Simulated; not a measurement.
The numbers below are computed, except where a source is named.
Correlation energies from several functionals, in hartree. Species: Tc [Kr] 4d5 5s2; Mn [Ar] 3d5 4s2; Ca [Ar] 4s2; Hf4+ [Xe] 4f14; Al3+ [Ne]. Code: a radial shooting solver on a logarithmic mesh with Libxc functionals. Model: non-relativistic Kohn-Sham, r2SCAN, spin-polarised, spherical densities, point nucleus; meta-GGA in the generalised Kohn-Sham scheme. Every spin shell is full or empty, so the densities are truly spherical. Functionals are evaluated on that one density, not self-consistently.

functional       Tc        Mn        Ca     Hf4+      Al3+
PW92        -3.9358   -2.0520   -1.5758  -7.1735  -0.84943
VWN5        -3.9538   -2.0620   -1.5828  -7.2036  -0.85382
PZ          -3.9280   -2.0411   -1.5733  -7.1778  -0.84655
Wigner      -2.1779   -1.2113   -1.0187  -3.7063  -0.53225
Chachiyo    -3.8766   -2.0116   -1.5484  -7.0945  -0.83434
PBE         -2.1464   -1.0429  -0.77471  -4.1614  -0.38369
PBEsol      -2.4438   -1.2051  -0.90035  -4.6669  -0.45185
LYP         -2.0766   -1.0837  -0.83116  -3.7321  -0.42104
PW91        -2.3255   -1.1381  -0.84742  -4.4760  -0.42451
AM05        -3.6534   -1.8797   -1.4323  -6.7464  -0.76662
SCAN        -2.1577   -1.0570  -0.77112  -4.2035  -0.37232
r2SCAN      -2.1743   -1.0645  -0.77833  -4.2192  -0.37557
B95         -2.5943   -1.2334  -0.91184  -5.1877  -0.45382
Tao-Mo      -2.0637  -0.98309  -0.71769  -4.0651  -0.34746

Time and hardware: 5 timed runs behind this took 0.09 to 0.25 s of wall time each (median 0.18 s), on one thread (processor not recorded).
